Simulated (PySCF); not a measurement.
From a computed spectrum to the compound

A species of 15 atoms with charge 1 has these harmonic modes (B3LYP, small Gaussian bases with core potentials, PySCF 2.14.0):

```json
{"cm⁻¹": "98", "km/mol": "73.2", "symmetry": "a''"}
{"cm⁻¹": "149", "km/mol": "7.9", "symmetry": "a''"}
{"cm⁻¹": "153", "km/mol": "1.9", "symmetry": "a'"}
{"cm⁻¹": "159", "km/mol": "1.4", "symmetry": "a'"}
{"cm⁻¹": "381", "km/mol": "293.6", "symmetry": "a'"}
{"cm⁻¹": "389", "km/mol": "21.9", "symmetry": "a''"}
{"cm⁻¹": "411", "km/mol": "3.7", "symmetry": "a'"}
{"cm⁻¹": "414", "km/mol": "0.3", "symmetry": "a''"}
{"cm⁻¹": "562", "km/mol": "160.8", "symmetry": "a'"}
{"cm⁻¹": "613", "km/mol": "0.0", "symmetry": "a''"}
{"cm⁻¹": "614", "km/mol": "0.4", "symmetry": "a'"}
{"cm⁻¹": "693", "km/mol": "0.1", "symmetry": "a'"}
{"cm⁻¹": "760", "km/mol": "96.2", "symmetry": "a'"}
{"cm⁻¹": "921", "km/mol": "0.5", "symmetry": "a''"}
{"cm⁻¹": "925", "km/mol": "1.3", "symmetry": "a'"}
{"cm⁻¹": "1001", "km/mol": "1.0", "symmetry": "a'"}
{"cm⁻¹": "1019", "km/mol": "0.1", "symmetry": "a'"}
{"cm⁻¹": "1026", "km/mol": "0.8", "symmetry": "a''"}
{"cm⁻¹": "1034", "km/mol": "0.9", "symmetry": "a'"}
{"cm⁻¹": "1048", "km/mol": "0.9", "symmetry": "a''"}
{"cm⁻¹": "1049", "km/mol": "0.6", "symmetry": "a'"}
{"cm⁻¹": "1052", "km/mol": "1.7", "symmetry": "a'"}
{"cm⁻¹": "1176", "km/mol": "0.1", "symmetry": "a''"}
{"cm⁻¹": "1189", "km/mol": "0.4", "symmetry": "a'"}
{"cm⁻¹": "1190", "km/mol": "0.1", "symmetry": "a''"}
{"cm⁻¹": "1366", "km/mol": "1.7", "symmetry": "a''"}
{"cm⁻¹": "1367", "km/mol": "0.0", "symmetry": "a''"}
{"cm⁻¹": "1496", "km/mol": "29.0", "symmetry": "a''"}
{"cm⁻¹": "1498", "km/mol": "25.5", "symmetry": "a'"}
{"cm⁻¹": "1572", "km/mol": "304.3", "symmetry": "a''"}
{"cm⁻¹": "1602", "km/mol": "151.5", "symmetry": "a'"}
{"cm⁻¹": "1614", "km/mol": "12.5", "symmetry": "a'"}
{"cm⁻¹": "1618", "km/mol": "8.5", "symmetry": "a''"}
{"cm⁻¹": "3190", "km/mol": "0.6", "symmetry": "a'"}
{"cm⁻¹": "3203", "km/mol": "4.6", "symmetry": "a''"}
{"cm⁻¹": "3206", "km/mol": "4.3", "symmetry": "a'"}
{"cm⁻¹": "3210", "km/mol": "6.3", "symmetry": "a'"}
{"cm⁻¹": "3226", "km/mol": "15.6", "symmetry": "a''"}
{"cm⁻¹": "3228", "km/mol": "6.0", "symmetry": "a'"}
```

**Question.** Which species is it, and in which structure?

**Answer.** [Er(C6H6)H2]+ (singlet in the valence; each metal's 4f electrons, 11 of them, lie in its core potential, out of spins and levels):
```xyz
15

Er    0.0000    0.1006   -0.7770
C     1.2191    0.5102    1.7597
C     0.0000    1.2067    1.8544
C    -1.2191    0.5102    1.7597
C    -1.2199   -0.8904    1.6014
C     0.0000   -1.5863    1.5320
C     1.2199   -0.8904    1.6014
H     2.1669    1.0499    1.8313
H     0.0000    2.2898    2.0069
H    -2.1669    1.0499    1.8313
H    -2.1643   -1.4339    1.5373
H     0.0000   -2.6711    1.4019
H     2.1643   -1.4339    1.5373
H     1.5528   -0.9184   -1.2942
H    -1.5528   -0.9184   -1.2942
```
Ideal gas at 298.15 K and 1 bar: S = 385.9 J/(mol K), Cp = 128.7 J/(mol K), H − H(0 K) = 23.1 kJ/mol (rigid rotor, harmonic modes, spin degeneracy alone, that of the 4f electrons in the core included). An lcecp potential fixes the number of 4f electrons, so in runs with it no electron can move into or out of that shell.
 Other answers can fit too; this one was computed.

Cost: the PySCF run behind this (15 atoms in its input) needed 5.8 min of wall time on 4 threads of Arm Neoverse V1. The host was shared, so the time is rough.
